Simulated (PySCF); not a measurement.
SMILES FB(C1=CC1=O)F, C₃HBF₂O

Geometry:
```csv
atom,x (Å),y (Å),z (Å)
O1,-1.506,1.475,1.416
C2,-1.049,0.530,0.848
C3,-1.013,-0.809,0.446
C4,-0.011,-0.031,-0.003
B5,1.285,0.154,-0.813
F6,2.458,-0.022,-0.248
F7,1.241,0.543,-2.066
H8,-1.389,-1.823,0.406
```

Computed, not measured: PySCF 2.14.0, quadratic response CAM-B3LYP/def2-TZVPD first hyperpolarisability, Taylor convention, gas phase. Geometry: PBE0-D3(BJ)/def2-TZVP.

**Question.** Give the tensor of the static β(0;0,0) in the axes of these coordinates.

**Answer.** In au, Taylor convention; rows are the first index (the induced dipole):
```
      xx     yy     zz     xy     xz     yz
x  -75.1  +38.9  -44.3  +32.1  +81.9   -6.2
y  +32.1  +83.4  +17.6  +38.9   -6.2  -10.3
z  +81.9  -10.3  +19.9   -6.2  -44.3  +17.6
```
Norm of βᵢ = ⅓ Σⱼ (βᵢⱼⱼ + βⱼᵢⱼ + βⱼⱼᵢ): 180.4 au, hyper-Rayleigh value 84.0 au.

The PySCF run behind this (8 atoms in its input) took 18 s on one thread of AMD EPYC 9R45, with a peak memory of 0.93 GiB. The host was shared, so the time is rough.
